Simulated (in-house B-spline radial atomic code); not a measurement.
Ionisation energies with and without relativity, with size and susceptibility from the Dirac run. Dirac energy differences include first-order Breit, QED and recoil terms. NIST's values go from ground level to ground level; the uncertainty of those that are theory runs from under 0.1 % in few-electron ions to several per cent in heavy many-electron ones. Computed with a radial B-spline atomic code at the basis-set limit: non-relativistic Hartree-Fock and Dirac-Hartree-Fock, averages of the configuration (point nuclei without relativity, finite nuclei with it).

```tsv
ion	configuration	configuration after	ionisation non-relativistic (eV)	ionisation Dirac Breit and QED (eV)	tabulated value (eV)	radius at density 0.001 (bohr)	diamagnetic susceptibility (10⁻⁶ cm³/mol)
Ne4+	[He] 2s2 2p2	[He] 2s2 2p1	124.06	124.06	126.247	1.996	-2.1057
Cr4+	[Ar] 3d2	[Ar] 3d1	67.40	67.10	69.46	2.516	-8.6125
Ga4+	[Ar] 3d9	[Ar] 3d8	86.44	85.86	86.01	2.33	-8.3872
Br4+	[Ar] 3d10 4s2 4p1	[Ar] 3d10 4s2	58.17	58.32	59.595	3.063	-12.591
No4+	[Rn] 5f12	[Rn] 5f11	71.72	59.90	60	3.101	-34.393
Sg4+	[Rn] 5f14 6d2	[Rn] 5f14 6d1	47.08	44.79	47.2	3.376	-36.261
```

Timing: 24 timed runs behind this took 0.02 to 2.1 s of wall time each (median 0.38 s), on one thread (processor not recorded).
